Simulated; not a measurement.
Correlation energies from several functionals, in hartree. Species: W44+ [Ar] 3d10 4s2; Dy55+ [Ne] 3s1. All-electron calculation, non-relativistic Kohn-Sham, PBE, spin-polarised, spherical densities, point nucleus. Program: a radial shooting solver on a logarithmic mesh with Libxc functionals. Every spin shell is full or empty, so the densities are truly spherical. Functionals are evaluated on that one density, not self-consistently.

| functional | W44+ | Dy55+ |
|---|---|---|
| PW92 | -3.7874 | -1.4639 |
| PBE | -1.7203 | -0.46490 |
| PBEsol | -1.9875 | -0.56137 |
| P86 | -2.2269 | -0.89951 |
| AM05 | -3.5170 | -1.3269 |
| SCAN | -1.7440 | -0.47370 |
| B95 | -2.4887 | -0.78925 |
| Tao-Mo | -1.6622 | -0.42911 |

Run times: of two timed runs behind this, the shorter took 0.15 s of wall time and the longer 0.21 s, on one thread (processor not recorded).
